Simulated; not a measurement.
Reaction (formal exchange of groups at a B–N bond): `BN` + `C[SiH](C)C` → `B[Si](C)(C)C` + NH₃

Computed with an electronic-structure code on PBE0-D4/def2-TZVP structures; ΔE is electronic, products minus reactants. CBS: MP2 limit from def2 TZ/QZ plus the TZ coupled-cluster correction, frozen cores. This one scheme is used for every species. Functionals use def2-TZVPP. B3LYP here is the variant with VWN-RPA as its local correlation; programs differ in this.

`BN`:

```xyz
6

B     0.007   -0.267   -0.628
N    -0.007    0.275    0.646
H     1.046   -0.333   -1.219
H    -1.020   -0.656   -1.105
H    -0.843    0.361    1.199
H     0.817    0.620    1.107
```

`C[SiH](C)C`:

```xyz
14

C     1.715   -0.458   -0.124
Si    0.072    0.441   -0.193
C    -0.627    0.652    1.532
C    -1.137   -0.495   -1.276
H     2.144   -0.572   -1.123
H     2.437    0.086    0.490
H     1.595   -1.457    0.305
H     0.294    1.794   -0.787
H    -0.804   -0.319    2.003
H    -1.577    1.192    1.509
H     0.061    1.213    2.170
H    -0.750   -0.611   -2.291
H    -1.327   -1.494   -0.874
H    -2.095    0.028   -1.340
```

`B[Si](C)(C)C`:

Z-matrix (Å, degrees):
```
Si
C 1 1.889
C 1 1.880 2 108.9
B 1 2.015 2 105.1 3 -120.5
C 1 1.880 2 108.9 3 119.0
H 2 1.093 1 111.7 3 59.9
H 2 1.094 1 109.6 3 -59.5
H 2 1.093 1 111.7 3 -179.0
H 3 1.094 1 110.9 2 60.2
H 3 1.093 1 111.0 2 -59.9
H 3 1.093 1 111.4 2 -179.9
H 4 1.199 1 121.9 2 -87.8
H 4 1.199 1 122.0 2 88.4
H 5 1.093 1 111.4 2 179.9
H 5 1.094 1 110.9 2 -60.2
H 5 1.093 1 111.0 2 59.9
```

NH₃:

```xyz
4

N     0.073    0.258    0.088
H    -0.932    0.128    0.094
H     0.390    0.081   -0.857
H     0.469   -0.466    0.675
```

CCSD(T)/CBS gives +174.9 kJ/mol.

(1) Another level gave +192.9 kJ/mol. Which?
A. r2SCAN0/def2-TZVPP
B. LDA (SPW92)/def2-TZVPP
C. PBE-D4/def2-TZVPP
D. B3LYP/def2-TZVPP

Largest T1 diagnostic among the species: 0.012.

## Answers

(1) B. LDA (SPW92) 192.9, r2SCAN0 182.7, B3LYP 188.0, PBE-D4 176.0 kJ/mol.

At CCSD(T), def2-SVP lies +22.6 kJ/mol from the extrapolated value and def2-TZVPP +2.1 kJ/mol. The D4 term adds −5.9 kJ/mol with B3LYP and −3.6 kJ/mol with PBE0; it sums over pairs of atoms, weighted by their polarisabilities, and B3LYP, whose exchange is more repulsive, gets the larger term.

CCSD(T)/CBS has its own doubt, a few kJ/mol and more with outer-core shells, so smaller differences from it don't rank the levels.

Wall-clock times of runs on species here (4 to 16 atoms): PBE-D4/def2-TZVPP single point (4 runs), 0.7 to 4.1 s each; PBE0-D4/def2-TZVPP single point (4 runs), 0.46 to 4.7 s each; CCSD(T)/def2-SVP single point (4 runs), 0.35 to 12 s each; PBE0-D4/def2-TZVP relaxation (4 runs), 2.4 s to 1.9 min each; CCSD(T)/def2-TZVPP single point (4 runs), 1.6 s to 22 min each; PBE0-D4/def2-TZVP vibrational analysis (4 runs), 7.5 s to 4.7 min each. They ran on 2 to 4 threads of AMD EPYC 7R13 or Arm Neoverse V1 (where recorded). Some hosts were shared, so the times are rough. The program was a development build.
